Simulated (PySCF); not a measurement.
## Substituent chemical shifts

Parent skeleton `[CH2:1]=[CH:2][O:3][SiH2:4][CH2:5][CH:6]=[O:7]`; one hydrogen on atom 6 is replaced by X. Hydrogens on one atom are averaged.

- NMR shieldings at PBE0/pcSseg-1/GIAO
- geometry from GFN2-xTB
- code: PySCF
- one conformer, non-relativistic Hamiltonian, rapidly exchanging positions averaged, in vacuum

δ = σ(ref) − σ, references computed at the same level: TMS for ¹³C (186.93 ppm), ²⁹Si (349.16 ppm), ¹H (31.72 ppm); H2O for ¹⁷O (336.08 ppm).

Parent (X = H): C1 103.8, C2 152.7, O3 106.6, Si4 -33.0, C5 39.2, C6 204.4, O7 671.9, H(C1) 4.90, H(C2) 6.53 ppm. Effects are Δδ = δ(X) − δ(H), positive for deshielding.

Q: Give Δδ (ppm) for X = OCH3, ethynyl, OSiH3, NHCH3, OH, NH2, NMe2, N=CH2, NHSiH3.

A: 
```csv
X,SMILES,C1,C2,O3,Si4,C5,C6,O7,H(C1),H(C2)
OCH3,C=CO[SiH2]CC(=O)OC,-8.3,+3.7,+3.9,+12.7,-12.2,-27.2,-224.9,-0.48,+0.13
ethynyl,C#CC(=O)C[SiH2]OC=C,-7.9,+3.6,+2.9,+11.3,+1.8,-15.2,+13.0,-0.46,+0.17
OSiH3,C=CO[SiH2]CC(=O)O[SiH3],-8.1,+3.7,+3.2,+13.3,-10.7,-26.5,-214.4,-0.45,+0.15
NHCH3,C=CO[SiH2]CC(=O)NC,-10.6,+4.3,+12.9,-4.4,-14.6,-29.9,-264.8,-0.58,+0.08
OH,C=CO[SiH2]CC(=O)O,-9.1,+3.9,+6.1,+1.2,-17.9,-25.2,-231.3,-0.51,+0.10
NH2,C=CO[SiH2]CC(N)=O,-0.8,+0.1,+5.0,+10.5,-11.6,-30.8,-253.9,+0.36,+0.02
NMe2,C=CO[SiH2]CC(=O)N(C)C,-11.0,+4.4,+16.6,-8.9,-15.2,-27.3,-256.6,-0.59,+0.10
N=CH2,C=CO[SiH2]CC(=O)N=C,-8.4,+3.8,+6.4,+14.9,-7.3,-21.4,-161.8,-0.46,+0.14
NHSiH3,C=CO[SiH2]CC(=O)N[SiH3],-10.3,+4.2,+13.0,-6.0,-15.9,-18.8,-231.0,-0.54,+0.10
```

Q: Which position responds most, and to which substituents?

A: O7: from -264.8 ppm with NHCH3 to +13.0 ppm with ethynyl.

Unscaled 17O shifts of doubly bonded oxygen tend to come out too high, by tens of ppm or more. Experimental scales use liquid or dissolved standards, which lie at an offset from isolated H2O (liquid H2O: subtract about 36 ppm).

Run times: 10 timed runs behind this (PBE0/pcSseg-1 NMR shielding; inputs of 15 to 23 atoms) took 18 s to 2.1 min of wall time each (median 70 s), on one thread of AMD EPYC 9R45 or Arm Neoverse N1. The hosts were shared, so the times are rough.
